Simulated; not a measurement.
`[F][GeH2][O]C(F)(F)F` + `C=CNCF` → `C=C[NH][GeH2][F]` + `FCOC(F)(F)F`  (formal exchange of groups at a Ge–O bond)

Computed with an electronic-structure code on PBE0-D4/def2-TZVP structures; ΔE is electronic, products minus reactants. CCSD(T)/CBS adds triple-zeta CCSD(T) − MP2 to the extrapolated MP2 energy (def2 sets, frozen cores). Functionals use def2-TZVPP. B3LYP here is the variant with VWN-RPA as its local correlation; programs differ in this. For Ge outer-core shells are correlated without core-valence functions, which leaves a few kJ/mol of doubt a bond. Scalar relativity is left out up to krypton. Each species was taken in one conformer, which may not be the lowest.

`[F][GeH2][O]C(F)(F)F`:

Z-matrix (Å, degrees):
```
Ge
O 1 1.793
F 1 1.725 2 106.2
H 1 1.522 2 102.9 3 -114.3
H 1 1.524 2 110.6 3 116.7
C 2 1.329 1 124.9 3 -63.5
F 6 1.330 2 110.1 1 -146.7
F 6 1.348 2 112.4 1 -26.9
F 6 1.334 2 112.0 1 93.5
```

`C=CNCF`:

Z-matrix (Å, degrees):
```
C
F 1 1.399
N 1 1.398 2 113.4
H 1 1.093 2 106.4 3 -120.8
H 1 1.091 2 106.5 3 121.0
C 3 1.385 1 122.3 2 -72.4
H 3 1.005 1 116.7 2 82.0
C 6 1.331 3 126.9 1 -0.3
H 6 1.086 3 112.9 1 -177.7
H 8 1.081 6 119.5 3 -174.8
H 8 1.082 6 122.8 3 5.9
```

`C=C[NH][GeH2][F]`:

```xyz
11

C    -0.960    0.282   -1.952
C    -0.158    0.382   -0.894
N    -0.033   -0.537    0.131
Ge    0.861   -0.246    1.682
F    -0.159    0.611    2.810
H    -0.960    1.054   -2.708
H    -1.627   -0.562   -2.090
H     0.494    1.247   -0.792
H    -0.655   -1.329    0.070
H     2.038    0.689    1.401
H     1.159   -1.591    2.343
```

`FCOC(F)(F)F`:

Cartesian coordinates in Å:
```
F 1.045 1.378 1.044
C 0.645 0.990 -0.195
O 0.610 -0.405 -0.277
C -0.539 -1.010 0.096
F -1.563 -0.657 -0.691
F -0.360 -2.313 -0.008
F -0.892 -0.720 1.346
H -0.337 1.424 -0.396
H 1.392 1.313 -0.920
```

```csv
level,ΔE (kcal/mol),difference from CCSD(T)/CBS
PBE-D4,10.9,0.3
r2SCAN-D4,11.2,0.6
PBE0-D4,10.8,0.2
B3LYP-D4,11.5,0.9
ωB97X-V,11.2,0.6
ωB97M-V,11.3,0.7
B2PLYP,11.1,0.5
PBE,10.7,0.1
r2SCAN,11.1,0.5
PBE0,10.7,0.1
B3LYP,11.2,0.6
HF/def2-TZVPP,10.5,-0.1
MP2/def2-TZVPP,10.9,0.3
SCS-MP2/def2-TZVPP,10.7,0.1
CCSD/def2-TZVPP,10.4,-0.2
CCSD(T)/def2-TZVPP,10.3,-0.3
HF/def2-QZVPP,10.8,0.2
MP2/def2-QZVPP,11.2,0.6
SCS-MP2/def2-QZVPP,11.0,0.4
HF/CBS(def2),10.8,0.2
MP2/CBS(def2),11.2,0.6
CCSD/CBS(def2),10.7,0.1
CCSD(T)/CBS,10.6,0
```

Largest T1 diagnostic among the species: 0.012.

CCSD(T)/CBS has its own doubt, a few kJ/mol and more with outer-core shells, so smaller differences from it don't rank the levels.

Wall-clock times of runs on species here (9 to 11 atoms): PBE-D4/def2-TZVPP single point (4 runs), 1.9 to 6 s each on 2 to 4 threads; B3LYP-D4/def2-TZVPP single point (4 runs), 2.9 to 14 s each on 2 to 4 threads; wB97X-V/def2-TZVPP single point (4 runs), 5.5 to 15 s each on 2 to 4 threads; wB97M-V/def2-TZVPP single point (4 runs), 7.5 to 25 s each on 2 to 4 threads; PBE0-D4/def2-TZVP relaxation (4 runs), 19 to 49 s each on 2 to 4 threads, plus one NVIDIA H100 GPU for one of the runs; CCSD(T)/def2-TZVPP single point (4 runs), 24 s to 5.2 min each on 2 to 4 threads, plus one NVIDIA H100 GPU for one of the runs. They ran on various AMD EPYC and Arm Neoverse processors. The hosts and some GPUs were shared, and the program was a development build.
